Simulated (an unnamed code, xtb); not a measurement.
One start, two levels: SbFCl, start shape: bent 120.

```xyz
3

Sb    -0.2282    -0.3753    -0.5803
F     -0.0184     1.4846    -1.0431
Cl     0.2465    -1.1092     1.6234
```
Charge 0, spin multiplicity 2.

With GFN2-xTB as run in xtb 6.7.1 the first stationary point (minimum) lies 7.94 kcal/mol below the start; the intended bonds are there, in a shape that is bent, 92°; point group Cs.

Task: What does PBE-D3(BJ)/def2-TZVP with def2 ECPs, unrestricted in the unnamed code give from the same start?

Result: The same connectivity: the first stationary point (minimum) lies 5.66 kcal/mol below the start; the intended bonds are there, in a shape that is bent, 98°; point group Cs.
Bond lengths (Å): Sb1–F2 1.941, Sb1–Cl3 2.356; angles (°): F2–Sb1–Cl3 97.6. Spin–orbit coupling is left out, which matters for heavy atoms.
GFN2-xTB: This xTB method has no spin polarisation; the multiplicity only sets the occupations.
PBE-D3(BJ): <S²> = 0.75. Bonds are judged by distance (1.2 times the sum of covalent radii, 1.32 for bridging hydrogen, 1.5 where pieces are held stiffly; atoms across a flat four-ring of two O, N, S or halogen bridges, and doubly bridged s-block atoms, are not joined).
